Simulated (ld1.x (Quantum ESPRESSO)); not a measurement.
**Plane-wave convergence, TM potential for gold**

| Property | Result |
| --- | --- |
| Element | Au (Z = 79) |
| Generator | ld1.x (Quantum ESPRESSO) 7.5 |
| Type | norm-conserving Troullier–Martins (Kleinman–Bylander form) |
| Functional | PBE |
| Relativity | non-relativistic |
| Frozen core | [Xe] 4f14 |
| Valence charge | 11 |
| Reference configuration | 5d10 6s0.75 6p0 (charge +0.25) |
| Partial waves | 6p (bound, empty): rc 3.54 bohr; 5d (bound): rc 1.44 bohr; 6s (bound): rc 2.74 bohr |
| Local potential | the s channel |
| Core correction | a·sin(br)/r model core inside 1.05 bohr |

The pseudo-atom Hamiltonian at the reference potential is diagonalised in spherical Bessel functions j_l(qr) that vanish at 20 bohr, with q² up to the cutoff. All-electron valence levels (Ry): 6p -0.1494, 5d -0.7266, 6s -0.4150.

Task: How do the lowest levels (Ry) of each channel move with the cutoff, and are there ghosts?

Result:

```csv
cutoff (Ry),p #1,d #1,s #1,s #2,f #1,f #2,Σ f·Δε (mRy)
8,-0.1493,-0.0011,-0.4113,-0.0388,0.0720,0.1887,7258.2
12,-0.1494,-0.0492,-0.4132,-0.0390,0.0720,0.1887,6775.3
21,-0.1494,-0.5379,-0.4149,-0.0392,0.0720,0.1887,1887.5
30,-0.1494,-0.6944,-0.4150,-0.0392,0.0720,0.1887,322.0
45,-0.1494,-0.7255,-0.4150,-0.0393,0.0720,0.1887,10.9
55,-0.1494,-0.7257,-0.4150,-0.0393,0.0720,0.1887,9.3
80,-0.1494,-0.7265,-0.4150,-0.0393,0.0720,0.1887,0.9
100,-0.1494,-0.7266,-0.4150,-0.0393,0.0720,0.1887,0.2
400,-0.1494,-0.7266,-0.4150,-0.0393,0.0720,0.1887,0.0
```

Result: no extra level below or beside the all-electron valence levels (p, d, s, f tested); 10 mRy is reached at 55 Ry and 1 mRy at 80 Ry.

Its largest configuration-test error is -1648 meV.

The calculation behind this took 0.94 s of wall time on one thread (processor not recorded).
